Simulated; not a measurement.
Values are calculated unless marked as measured or tabulated.
Kinetic energies: the exact non-interacting value of the Kohn-Sham orbitals and orbital-free approximations, as 100 (|E| - |E exact|)/|E exact|, negative where the magnitude is too small. Species: Mc [Rn] 5f14 6d10 7s2 7p3; Hs+ [Rn] 5f14 6d5 7s2; Mo+ [Kr] 4d5; Rn [Rn]. Level of theory: non-relativistic Kohn-Sham, exchange-only LDA, spin-polarised, spherical densities, point nucleus (a radial shooting solver on a logarithmic mesh with Libxc functionals). Every spin shell is full or empty, so the densities are truly spherical. Functionals are evaluated on that one density, not self-consistently.

functional            Mc      Hs+      Mo+       Rn
exact (hartree)  43563.9  37535.1  3969.08  21852.3
Thomas-Fermi       -4.10    -4.18    -5.58    -4.50
von Weizsacker    -68.69   -68.03   -56.00   -65.48
TF + vW/9          -0.63    -0.63    -0.69    -0.66
TF + vW/5          +2.16    +2.22    +3.22    +2.41
LC94               +0.03    +0.04    +0.07    +0.03
PG1               +10.78   +11.05   +16.16   +12.06
DePristo-Kress     -0.21    -0.20    -0.07    -0.19
Ernzerhof          -0.45    -0.45    -0.38    -0.46

Timing: 4 timed runs behind this took 0.31 to 0.51 s of wall time each, on one thread (processor not recorded).
